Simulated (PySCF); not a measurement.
## SnAt at UHF-CCSD(T)

Computed with UHF-CCSD(T); Sn def2-SVPD with ECP28, At def2-SVPD with ECP60; scalar-relativistic core potentials (PySCF 2.14).

- state: ²Π (doublet), unpaired electrons π ↑
- bond length: 286.1 pm
- harmonic wavenumber: 163 cm⁻¹
- force constant: 1.20 mdyn/Å
- rotational constant Be: 0.02699 cm⁻¹
- anharmonicity ωexe: 0.289 cm⁻¹
- vibration–rotation constant αe: 6.5e-05 cm⁻¹
- well depth De to Sn + At: 2.47 eV
- dissociation energy D0: 2.46 eV

Correlated steps freeze 8 core orbitals. Correlated levels converge slowly with the basis: in double zeta they bind strong bonds too weakly, by up to about 1 eV, and carry superposition errors of some tenths. These are scalar-relativistic numbers at best; spin–orbit coupling would shift them, the dissociation energy most. The state is the lowest determinant that a PBE0 search found; another state may lie lower at other levels.
